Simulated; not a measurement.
Consider the redistribution: `F[SiH](F)C#C[SiH3]` + `C[NH][GeH3]` → `F[SiH](F)[NH][GeH3]` + `CC#C[SiH3]`.

Gas-phase electronic energies from the program, PBE0-D4/def2-TZVP geometries. CCSD(T)/CBS adds triple-zeta CCSD(T) − MP2 to the extrapolated MP2 energy (def2 sets, frozen cores). Functionals use def2-TZVPP. B3LYP here is the variant with VWN-RPA as its local correlation; programs differ in this. For Ge outer-core shells are correlated without core-valence functions, which leaves a few kJ/mol of doubt a bond. Scalar relativity is left out up to krypton. One conformer a species, not always the lowest.

(1) Is it downhill or uphill in electronic energy at CCSD(T)/CBS, and by how much? (Estimate.)

(2) What do these levels give: PBE-D4, B3LYP-D4, B2PLYP, r2SCAN, SCS-MP2/def2-TZVPP, MP2/def2-QZVPP? (Best estimate.)

Largest T1 diagnostic among the species: 0.013.

Results:

(1) The program gave: Downhill: ΔE = -27.8 kcal/mol.

(2) Computed: PBE-D4 -27.3, B3LYP-D4 -28.2, B2PLYP -28.0, r2SCAN -28.9, SCS-MP2/def2-TZVPP -27.5, MP2/def2-QZVPP -28.6 kcal/mol.

In def2-TZVPP, CCSD(T) changes the Hartree–Fock value by +1.9 kcal/mol (the triples alone add +0.5 kcal/mol) and MP2 changes it by +1.1 kcal/mol. From PBE to PBE0 (25 % exact exchange), in def2-TZVPP and without D4, ΔE moves by −1.5 kcal/mol.

Wall times of runs on species here (10 atoms): PBE-D4/def2-TZVPP single point (4 runs), 1.7 to 3.6 s each; PBE0-D4/def2-TZVP vibrational analysis (3 runs), 2.1 to 2.8 min each. They ran on 2 to 4 threads of various Arm Neoverse and Intel Xeon processors (where recorded). Some hosts were shared, and the program was a development build.
